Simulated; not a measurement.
Results of a calculation; reference values are marked as such.
Species: Bk2+. Configuration: [Rn] 5f9 (the NIST ground configuration).

Code: a radial shooting solver on a logarithmic mesh with Libxc functionals. Model: scalar-relativistic Kohn-Sham, PBE, spin-polarised, spherical densities, finite nucleus; open shells are filled with parallel spins first (spin-orbit coupling, left out, can overturn this in heavy ions); Fermi nuclear charge, rms radius 5.82 fm (estimated from 0.836 A^(1/3) + 0.57 fm); hard spherical wall at 2 bohr.

Energy parts (eV):
| part | energy |
|---|---|
| total | -871720.14 |
| kinetic | 1050354.64 |
| electron-nucleus | -2233881.84 |
| Hartree | 326061.33 |
| exchange-correlation | -14254.28 |

Orbitals (lengths in bohr, moments of r in powers of bohr; r(90%) holds 90 % of the orbital's charge):
orbital	occ.	eigenvalue (eV)	r(90%)	<r^4>	<r>	<1/r>
1s up	1	-132007.7	0.0235	1.471e-07	0.01260	135.3
1s down	1	-132007.7	0.0235	1.471e-07	0.01260	135.3
2s up	1	-25157.95	0.0828	0.00001960	0.05285	31.93
2s down	1	-25157.93	0.0828	0.00001960	0.05285	31.93
2p up	3	-20491.49	0.0819	0.00001887	0.05000	25.86
2p down	3	-20491.47	0.0819	0.00001887	0.04999	25.86
3s up	1	-6423.637	0.201	0.0006894	0.1365	11.71
3s down	1	-6422.939	0.201	0.0006893	0.1365	11.71
3p up	3	-5143.976	0.212	0.0008574	0.1420	10.02
3p down	3	-5143.238	0.212	0.0008573	0.1420	10.02
3d up	5	-4120.133	0.200	0.0006672	0.1295	9.235
3d down	5	-4119.555	0.200	0.0006670	0.1295	9.236
4s up	1	-1652.919	0.420	0.01358	0.2940	5.125
4s down	1	-1652.472	0.420	0.01358	0.2941	5.124
4p up	3	-1235.991	0.460	0.01940	0.3191	4.444
4p down	3	-1235.627	0.460	0.01939	0.3191	4.443
4d up	5	-846.6406	0.488	0.02407	0.3303	4.010
4d down	5	-846.2359	0.487	0.02404	0.3303	4.010
4f up	7	-445.1843	0.497	0.02573	0.3224	3.669
4f down	7	-444.5249	0.496	0.02565	0.3223	3.669
5s up	1	-345.8551	0.855	0.2369	0.6061	2.333
5s down	1	-343.7223	0.854	0.2350	0.6048	2.339
5p up	3	-215.8740	0.983	0.4070	0.6893	1.982
5p down	3	-213.1116	0.981	0.4039	0.6877	1.989
5d up	5	-88.1290	1.18	0.7857	0.8060	1.640
5d down	5	-84.8987	1.18	0.7835	0.8047	1.645
5f up	7	29.8426	1.46	1.759	1.007	1.237
5f down	2	33.1832	1.46	1.773	1.008	1.236
6s up	1	-22.6201	1.57	2.757	1.172	1.123
6s down	1	-19.7187	1.57	2.775	1.174	1.118
6p up	3	21.5165	1.63	3.376	1.234	1.071
6p down	3	24.0411	1.63	3.395	1.237	1.067
6d up	0	79.9888	1.68	3.802	1.248	1.102
6d down	0	82.2059	1.68	3.817	1.250	1.099
7s up	0	171.7923	1.75	4.100	1.229	1.234
7s down	0	174.1850	1.75	4.095	1.228	1.235
7p up	0	230.6478	1.76	4.026	1.209	1.257
7p down	0	233.0462	1.76	4.022	1.209	1.257

The highest occupied level is 5f down at 33.183 eV. The electron density at the nucleus is 1.055e+07 e/bohr^3 (large components only).

Timing: the run behind this needed 0.27 s of wall time on one thread (processor not recorded).
